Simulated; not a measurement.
Consider the redistribution: `CN[SiH](N)N` + `[CH3][In]([CH3])[F]` → `CN[SiH](N)F` + `[CH3][In]([CH3])[NH2]`.

Isolated molecules relaxed with PBE0-D4/def2-TZVP; ΔE leaves out vibrations. CBS: MP2 limit from def2 TZ/QZ plus the TZ coupled-cluster correction, frozen cores. Functionals use def2-TZVPP. B3LYP here is the variant with VWN-RPA as its local correlation; programs differ in this. def2 core potentials past Kr. For In outer-core shells are correlated without core-valence functions, which leaves a few kJ/mol of doubt a bond. Each species was taken in one conformer, which may not be the lowest.

CCSD(T)/CBS gives -30.3 kJ/mol.

Task: Another level gave -31.0 kJ/mol. Which?
A. B2PLYP/def2-TZVPP
B. PBE-D4/def2-TZVPP
C. B3LYP-D4/def2-TZVPP
D. HF/def2-TZVPP

Result: D. HF/def2-TZVPP -31.0, B3LYP-D4 -21.1, B2PLYP -26.7, PBE-D4 -17.0 kJ/mol.

Largest T1 diagnostic among the species: 0.014.

From PBE to PBE0 (25 % exact exchange), in def2-TZVPP and without D4, ΔE moves by −4.4 kJ/mol.

CCSD(T)/CBS has its own doubt, a few kJ/mol and more with outer-core shells, so smaller differences from it don't rank the levels.

Wall times of runs on species here (10 to 14 atoms): PBE-D4/def2-TZVPP single point (4 runs), 1.4 to 3 s each; CCSD(T)/def2-TZVPP single point (4 runs), 42 s to 4.9 min each. They ran on 4 threads of various Arm Neoverse and Intel Xeon processors. The hosts were shared, and the program was a development build.
